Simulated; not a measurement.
Question: Charge is removed step by step from the 6p3/2 level of Bk, starting from [Hg] 5f9 6p(1/2: 2, 3/2: 4) 7s2. Calculated with a radial shooting solver on a logarithmic mesh with Libxc functionals: Dirac Kohn-Sham, PBE, spin-unpolarised, spherical densities, finite nucleus; open shells fill j = l - 1/2 first; Fermi nuclear charge, rms radius 5.82 fm (estimated from 0.836 A^(1/3) + 0.57 fm). At the starting occupation the eigenvalue is -20.895 eV. Estimate the energy to remove one whole electron from this level, the eigenvalue at the end, and how far E(n) bends from a straight line.

Answer: Delta-SCF 25.622 eV; final eigenvalue -30.594 eV; the deviation from the straight line is -1.215 eV at 0.5 electron removed, the largest on the grid computed. Slater's transition state (half an electron removed) gives 25.561 eV. Integrating minus the eigenvalue over the occupation (Janak's theorem) gives 25.622 eV. The mean slope of the eigenvalue, de/dn, is 9.70 eV per electron.

Time and hardware: 11 timed runs behind this took 0.19 to 0.2 s of wall time each (median 0.2 s), on one thread (processor not recorded).
